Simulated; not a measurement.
Program: an electronic-structure code.

The input (input.yaml):

```yaml
crystal:
  periodic: [false, false, false]
  atoms:
    - { symbol: Al, position_ang: [0.097586, 0.269753, 0.130783] }
    - { symbol: Cl, position_ang: [-0.369605, 0.23802, 2.262475] }
    - { symbol: O, position_ang: [1.318551, -0.454746, -0.801599] }
    - { symbol: Si, position_ang: [2.345068, -1.686342, -1.44739] }
    - { symbol: H, position_ang: [1.937365, -3.071416, -0.953836] }
    - { symbol: H, position_ang: [2.565625, -1.716114, -2.931533] }
    - { symbol: H, position_ang: [3.60371, -1.225713, -0.626314] }
    - { symbol: F, position_ang: [-1.380403, 0.381684, -0.69006] }
basis:
  gaussian: { orbitals: "6-31G" }
hamiltonian:
  xc: pbe0
  dispersion: d4
md:
  timestep: 0.25
  n_steps: 25
  ensemble: nve
  temperature: 1000.0
  initial_velocities: maxwell_boltzmann
  seed: 606631
  dt: 0.5
```

Run as:

```bash
$ dft run input.yaml --threads 1 --pin off --max-ram 2048MiB --backend cpu --events-out ev --progress --plain --runs-dir out
```

Question: What does the program answer?

Answer: The input was rejected before any iteration.

```
Error: YAML parse error: error: line 24 column 3: unknown field `dt`, expected one of timestep, n_steps, ensemble, temperature, temperature_schedule, friction, pressure, stress_2d, fix_cell, beads, quantum_up_to, nose_hoover, initial_velocities, initial_site_velocities, seed, constraints, density_extrapolation, masses
  --> <input>:24:3
   |
22 |   initial_velocities: maxwell_boltzmann
23 |   seed: 606631
24 |   dt: 0.5
   |   ^ unknown field `dt`, expected one of timestep, n_steps, ensemble, temperature, temperature_schedule, friction, pressure, stress_2d, fix_cell, beads, quantum_up_to, nose_hoover, initial_velocities, initial_site_velocities, seed, constraints, density_extrapolation, masses
```

Time and hardware: the PBE0-D4/6-31G dynamics run behind this (8 atoms in its input) lasted 0.03 s of wall time on one thread of Intel Xeon Platinum 8375C (Ice Lake). The host was shared, so the time is rough. The program was a development build.
